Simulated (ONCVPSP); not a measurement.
Building the ONCV potential for zinc (LDA (Perdew-Wang 92), scalar-relativistic).

| Quantity | Value |
| --- | --- |
| Element | Zn (Z = 30) |
| Generator | ONCVPSP 4.0.1 |
| Type | optimised norm-conserving Vanderbilt (ONCV) |
| Functional | LDA (Perdew-Wang 92) |
| Relativity | scalar-relativistic |
| Frozen core | [Ar] |
| Valence charge | 12 |
| Reference configuration | 3d10 4s1 (charge +1) |
| Partial waves | 4s: rc 1.65 bohr, ncon 4, nbas 8, qcut 5.1 1/bohr, 2 projectors, debl 3 Ha; p scattering state at 0.25 Ha: rc 1.35 bohr, ncon 4, nbas 7, qcut 4.9 1/bohr, 2 projectors, debl 4 Ha; 3d: rc 0.95 bohr, ncon 4, nbas 8, qcut 13.5 1/bohr, 2 projectors, debl 1 Ha |
| Local potential | polynomial inside 0.70 bohr (lpopt 3, dvloc0 0 Ha) |
| Core correction | Teter function, fcfact 5.5, rcfact 1.55 |

All-electron outer shells of the reference configuration (LDA (PZ), scalar-relativistic, ld1.x):

| shell | level (eV) | outermost node (bohr) | outermost maximum (bohr) |
| --- | --- | --- | --- |
| 3p | -93.02 | 0.25 | 0.59 |
| 3d | -20.12 | – | 0.56 |
| 4s | -14.35 | 0.85 | 1.99 |

**Question.** Estimate the cutoffs (Ha) at which the residual kinetic energy of the hardest occupied pseudo-wave falls to 1 and 0.1 mHa per electron.

**Answer.** 88 Ha and 235 Ha.

**Question.** Does the potential have ghost states?

**Answer.** Ghosts flagged at negative energy: s at -100.5 eV, p at -113.7 eV; GHOST(+) flagged for p at 81.5 eV. A true bound ghost makes a file unfit for plane-wave use.

**Question.** Which valence shell sets the plane-wave cutoff?

**Answer.** 3d: 88 Ha for 1 mHa per electron, against 7 Ha for 4s.

Its largest configuration-test error is -16 meV (3d10 4s0). 1 of 4 tests not solved or not reliable.

Cost: the ONCVPSP run behind this took 3 s on one thread (processor not recorded).
